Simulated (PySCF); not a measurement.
C6H8, charge +1, doublet (typed; the unrestricted solution is spin-contaminated), at a GFN2-xTB geometry (a state made from the parent by changing its charge; the spin is typed, not shown lowest).

PySCF was given this input:
```python
from pyscf import gto, scf

mol = gto.M(
    atom='''
C     0.33777859   -1.27119403    0.50830410
C     1.38619386   -0.46392341    0.15904041
C     1.15760842    0.83601018   -0.35083035
C    -0.11673432    1.30352659   -0.52496973
C    -1.31124526    0.51800755   -0.20693935
C    -1.06417492   -0.86546475    0.38603412
H     0.52791845   -2.25931872    0.90506448
H     2.40255978   -0.81093719    0.27238558
H     2.00489873    1.45562446   -0.60468586
H    -0.27631911    2.29612063   -0.92403381
H    -1.91711012    0.44762770   -1.12389881
H    -1.95544290    1.11993296    0.45097914
H    -1.59954793   -1.63992818   -0.18295065
H    -1.52351506   -0.95089445    1.38330471
''',
    basis='def2-sv(p)',
    charge=1,
    spin=1,
    verbose=5,
)

mf = scf.UHF(mol)
mf.kernel()
```

**Question.** What nuclear repulsion energy does HF/def2-SV(P) in PySCF give?

**Answer.** 219.4923 Eh

**Question.** What is the computed Mulliken (on the basis functions themselves) charges in atom order (HF/def2-SV(P))?

**Answer.** C1 -0.06, C2 -0.08, C3 -0.08, C4 -0.06, C5 -0.24, C6 -0.24, H7 0.22, H8 0.22, H9 0.22, H10 0.22, H11 0.22, H12 0.22, H13 0.22, H14 0.22

**Question.** Estimate the <S^2> that HF/def2-SV(P) returns for this input.

**Answer.** 0.850

These values belong to the state on which the SCF converged, which isn't shown to be the lowest.
